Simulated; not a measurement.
Molecule: hydrogen fluoride with 2 CH3OH, C$_{2}$H$_{9}$FO$_{2}$, net charge 0, singlet state. 
Geometry from a B3LYP-D3(BJ)/def2-TZVP optimisation:
```
O
H 1 0.9704
C 1 1.4254 2 109.16
H 3 1.0887 1 107.18 2 -177.92
H 3 1.0932 4 108.65 1 120.20
H 3 1.0938 4 108.93 5 118.78
F 2 2.0014 1 140.84 3 120.89
H 7 0.9709 2 84.29 1 4.93
O 8 1.5625 7 162.56 2 4.41
H 9 0.9805 8 92.93 7 -7.52
C 9 1.4285 10 109.63 1 -114.21
H 11 1.0883 9 107.28 10 175.40
H 11 1.0920 12 108.90 9 -119.77
H 11 1.0931 12 109.10 13 -119.29
```
Charge 0, spin multiplicity 1.

Total electronic energies in hartree. Correlated levels leave the core frozen unless marked. No spin-orbit coupling. Non-relativistic. Basis-set limits of correlation are two-point, X^-3; Hartree-Fock from the larger set.

```json
[
 {"level": "HF/6-31G*", "program": "unnamed code", "energy (Eh)": "-330.10232"},
 {"level": "HF/aug-cc-pVDZ", "program": "unnamed code", "energy (Eh)": "-330.17612"},
 {"level": "RI-HF/cc-pVTZ", "program": "unnamed code", "energy (Eh)": "-330.25773"},
 {"level": "revPBE/def2-TZVPD", "program": "unnamed code", "energy (Eh)": "-331.95599"},
 {"level": "r2SCANh-D4/def2-TZVPD", "program": "unnamed code + dftd4", "energy (Eh)": "-331.87518"},
 {"level": "wB97X-V/def2-TZVPD", "program": "unnamed code", "energy (Eh)": "-331.95177"},
 {"level": "wB97X/def2-TZVPD", "program": "unnamed code", "energy (Eh)": "___"},
 {"level": "RPA@PBE/cc-pVTZ", "program": "unnamed code", "energy (Eh)": "-332.01402"},
 {"level": "MP2/aug-cc-pVDZ", "program": "unnamed code", "energy (Eh)": "-331.13262"},
 {"level": "SCS-MP2/aug-cc-pVDZ", "program": "unnamed code", "energy (Eh)": "-331.11757"},
 {"level": "CCSD/CBS(cc-pVTZ,cc-pVQZ)", "program": "unnamed code", "energy (Eh)": "-331.5965"},
 {"level": "CCSD(T)/cc-pVDZ", "program": "unnamed code", "energy (Eh)": "-331.11048"},
 {"level": "CCSD(T)/cc-pVTZ", "program": "unnamed code", "energy (Eh)": "-331.47554"},
 {"level": "CCSD(T)/cc-pVQZ", "program": "unnamed code", "energy (Eh)": "-331.58405"},
 {"level": "CCSD(T)/CBS(cc-pVTZ,cc-pVQZ)", "program": "unnamed code", "energy (Eh)": "-331.6442"}
]
```

Problem. Fill in the missing entries.

Solution. 
- wB97X/def2-TZVPD, energy (Eh): -331.98307
